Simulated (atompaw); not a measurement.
**indium: PAW (atompaw) pseudisation with PBEsol, scalar-relativistic reference atom.**

```
Element                 : In (Z = 49)
Generator               : atompaw 4.2.0.5
Type                    : PAW
Functional              : PBEsol
Relativity              : scalar-relativistic
Frozen core             : [Kr] 4d10
Valence charge          : 3
Reference configuration : 5s2 5p1
Partial waves           : 5s (bound): rc 2.45 bohr; 5s channel at 0.75 Ry: rc 2.45 bohr; 5p (bound): rc 2.45 bohr; 5p channel at 3.4 Ry: rc 2.45 bohr; 5d channel at 0.05 Ry: rc 2.45 bohr
Local potential         : troulliermartins scheme with l = 3 at 0 Ry, radius 1.75 bohr
Core correction         : smooth core density matched at 1.55 bohr
Augmentation charge     : sinc compensation charge, radius 2.35 bohr; PAW radius 2.45 bohr; waves and projectors: custom polynom gramschmidtortho
```

All-electron outer shells of the reference configuration (PBEsol, scalar-relativistic, ld1.x):

```
shell  level (eV)  outermost node (bohr)  outermost maximum (bohr)
   4p      -78.02                   0.42                      0.82
   4d      -18.59                   0.40                      0.94
   5s       -8.25                   1.02                      2.16
   5p       -2.52                   1.14                      2.85
```

Q: Is a potential produced?

A: No. atompaw 4.2.0.5 stopped with "atompaw: The overlap operator has at least one negative eigenvalue!": the overlap operator built from these waves and projectors is not positive definite.

The atompaw run behind this lasted 2.4 s of wall time on one thread (processor not recorded).
